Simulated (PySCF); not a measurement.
**Tm(CN)2 at several levels of theory**

Computed with PySCF 2.14.0 (density fitting, no spin-orbit coupling) at the geometry relaxed with PBE0:

```xyz
5
Tm(CN)2 (singlet in the valence; each metal's 4f electrons, 13 of them, lie in its core potential, out of spins and levels)
Tm    0.0000    0.0000    0.2483
C     2.4212    0.0000    0.7684
N     3.5803    0.0000    0.9074
C    -2.4212    0.0000    0.7684
N    -3.5803    0.0000    0.9074
```

```tsv
level	basis	state	HOMO (eV)	gap (eV)	charge on Tm1 (e)	population of f-type functions on Tm1 (polarisation alone where 4f lies in the core)	dipole about the centre of mass (D)	largest force component (eV/Å)
PBE0	Tm lcecp-0-SVP with ECP59, C def2-SVP, N def2-SVP	singlet	–	–	1.00	0.01	3.96	0.01
TPSSh	the same	singlet	–	–	0.99	0.01	3.93	0.65
wB97X	the same	singlet	–	–	1.02	0.01	4.04	0.37
```

In the lcecp rows the 4f levels are missing from HOMO and gap, and the state counts the valence alone.

Charges are Mulliken's, which hang on the basis. The relaxation used the grid (50, 194), these runs (75, 302) or, all-electron (x2c bases, spin-free X2C Hamiltonian), (99, 590).

What does PBE0 with Tm lcecp-0-TZVP with ECP59, C def2-TZVP, N def2-TZVP give here?

state singlet, charge on Tm1 (e) 1.28, population of f-type functions on Tm1 (polarisation alone where 4f lies in the core) 0.01, dipole about the centre of mass (D) 3.99, largest force component (eV/Å) 0.89. Time: 12 s on 2 threads of Intel(R) Xeon(R) Platinum 8375C CPU @ 2.90GHz (Ice Lake), with other jobs on the host, from free ions and atoms.

An lcecp potential fixes the number of 4f electrons, so in runs with it no electron can move into or out of that shell.
